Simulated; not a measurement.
These are the eigenvalues of the occupied orbitals of an atom or ion with whole-number occupations (Ry). Calculated with a radial shooting solver on a logarithmic mesh with Libxc functionals: scalar-relativistic Kohn-Sham, r2SCAN, spin-polarised, spherical densities, finite nucleus; meta-GGA in the generalised Kohn-Sham scheme; Fermi nuclear charge, rms radius of each element as measured or else 0.836 A^(1/3) + 0.57 fm.

orbital  eigenvalue
1s up     -13458.09
1s down   -13458.08
2s up     -2718.310
2s down   -2718.303
2p up     -2068.938
2p down   -2068.928
3s up     -726.0319
3s down   -726.0281
3p up     -551.9185
3p down   -551.9145
3d up     -441.7033
3d down   -441.6970
4s up     -205.6799
4s down   -205.6701
4p up     -149.1925
4p down   -149.1845
4d up     -107.0472
4d down   -107.0374
4f up     -67.37247
4f down   -67.36259
5s up     -52.24719
5s down   -52.21824
5p up     -33.70743
5p down   -33.68566
5d up     -18.48641
5d down   -18.46440
6s up      -9.11781
6s down    -9.00755
5f up      -4.47591
5f down    -4.43511
6p up      -4.24879
6p down    -4.10579
7s up      -0.68041
7s down    -0.64617
6d up      -0.60359
6d down    -0.50602

Which element is it, and in what charge state? The configuration may be excited. Open shells, if any, are filled with parallel spins first.

Answer. Z = 110, darmstadtium, charge 0: Ds in [Hg] 5f14 6p5 6d9 7s2. The list shows which subshells hold electrons but not how many an open one holds; the 1s level, -6729 hartree, gives Z - s = 116.0 by -(Z - s)^2/2, which with screening and relativity narrows Z to a few neighbours, and the depths of the outer levels then fix element, charge and occupations together.

The calculation behind this needed 0.43 s of wall time on one thread (processor not recorded).
